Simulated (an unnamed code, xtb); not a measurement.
One start relaxed at several levels (xtb for GFN2-xTB, else the unnamed code in def2-SVP; the unnamed code runs restricted): Si(Me)(OMe)3, ligands placed rigidly round Si3: trigonal monopyramidal.

```xyz
20

C      0.9242     1.4473     0.6175
O     -0.1812     0.5888     0.6831
Si    -0.6835    -0.4760    -0.4377
C     -0.7843     0.9290    -1.7274
O     -1.9764    -0.8311     0.4792
C     -1.9980    -1.2148     1.8257
O      0.6954    -1.3160    -0.2576
C      1.9572    -1.0212    -0.7890
H      1.8442     0.8772     0.4653
H      0.8114     2.1622    -0.2031
H      0.9781     1.9852     1.5671
H     -1.3299     1.7862    -1.3404
H     -1.2919     0.6051    -2.6316
H      0.2027     1.2801    -2.0172
H     -1.3860    -2.1049     1.9822
H     -3.0339    -1.4319     2.0911
H     -1.6208    -0.4098     2.4618
H      1.9100    -0.9576    -1.8749
H      2.6353    -1.8243    -0.4993
H      2.3276    -0.0737    -0.3948
```
Charge 0, spin multiplicity 1.

Bonds are judged by distance (1.2 times the sum of covalent radii, 1.32 for bridging hydrogen, 1.5 where pieces are held stiffly; atoms across a flat four-ring of two O, N, S or halogen bridges, and doubly bridged s-block atoms, are not joined).

```json
[
 {"level": "GFN2-xTB", "first stationary point": "very flat minimum (lowest mode 16 cm⁻¹; its symmetry is not resolved)", "lowering from it (kcal/mol)": "0.0", "final structure": "same bonds, tetrahedral", "point group": "C1", "C–O bonds (Å)": "1.400 to 1.403", "C–Si bonds (Å)": "1.895", "O–Si bonds (Å)": "1.612 to 1.638", "lowest mode (cm⁻¹)": "16", "rough cost (core-s, shared machine)": "-"},
 {"level": "PBE", "first stationary point": "minimum", "lowering from it (kcal/mol)": "0.0", "final structure": "same bonds, tetrahedral", "point group": "C1", "C–O bonds (Å)": "1.412 to 1.418", "C–Si bonds (Å)": "1.866", "O–Si bonds (Å)": "1.668 to 1.681", "lowest mode (cm⁻¹)": "41", "rough cost (core-s, shared machine)": "900"},
 {"level": "B3LYP (VWN5)", "first stationary point": "minimum", "lowering from it (kcal/mol)": "0.0", "final structure": "same bonds, tetrahedral", "point group": "C1", "C–O bonds (Å)": "1.407 to 1.412", "C–Si bonds (Å)": "1.862", "O–Si bonds (Å)": "1.655 to 1.667", "lowest mode (cm⁻¹)": "43", "rough cost (core-s, shared machine)": "2000"}
]
```

GFN2-xTB: Another start of this set ends 2.44 kcal/mol lower at this level (tetrahedral; that end against this one: another conformation, C–O–Si–C torsions 66° against 42/68/174°; C3).
